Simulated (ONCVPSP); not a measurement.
**Configuration tests for Th (ONCV)**

ONCVPSP 4.0.1 input, shortened (lines: element, Z, core and valence counts, functional; n l f; lmax; l rc ep ncon nbas qcut; lloc lpopt rc5 dvloc0; l nproj debl; icmod fcfact rcfact), PBE, fully relativistic:

```
  Th 90.00   13    5        4      upf
    1    0    2.00
    2    0    2.00
    2    1    6.00
    3    0    2.00
    3    1    6.00
    3    2   10.00
    4    0    2.00
    4    1    6.00
    4    2   10.00
    4    3   14.00
    5    0    2.00
    5    1    6.00
    5    2   10.00
    6    0    2.00
    6    1    6.00
    6    2    2.00
    7    0    1.00
    7    1    1.00
    3
    0    2.40    0.00    3    8    6.10
    1    2.55    0.00    4    8    5.70
    2    4.00    0.00    5    9    3.60
    3    2.40    0.05    4    9    4.00
    3    5    2.40    0.00
    0    2    2.10
    1    2    2.20
    2    3    0.70
    3    0    2.20
    0    0.00    0.00
```

Open shells are filled in proportion to 2j + 1.

In the f channel the program set the typed energies aside and used -0.171 Ha (j = l + 1/2; the other j can differ).

Energies are relative to the spin-unpolarised reference configuration 6s2 6p6 6d2 7s1 7p1; without spin polarisation the order of configurations can differ from experiment. Not all tests gave a result: 1 of 4 tests not solved or not reliable. Left out of the table: 6s2 6p6 6d2 7s0 7p0 (solver warning, printed error -1.8 meV). The f channel is local and has no spin–orbit splitting in the pseudo-atom.

```csv
valence configuration,charge,ΔE all-electron (eV),error AE − PS (meV)
6s2 6p6 6d2 7s2 7p0,0,-3.192,+0.2
6s2 6p6 6d2 7s1 7p0,+1,3.698,+0.2
6s2 6p6 6d3 7s1 7p0,0,-1.768,-0.4
```

Note: ghosts flagged at negative energy: s at -470.1 eV, p3/2 at -169.1 eV, p1/2 at -156.5 eV; GHOST(+) flagged for s at 5.3 eV, d5/2 at 111.4 eV. A true bound ghost makes a file unfit for plane-wave use.

Run time: the ONCVPSP run behind this took 9.2 s on one thread (processor not recorded).
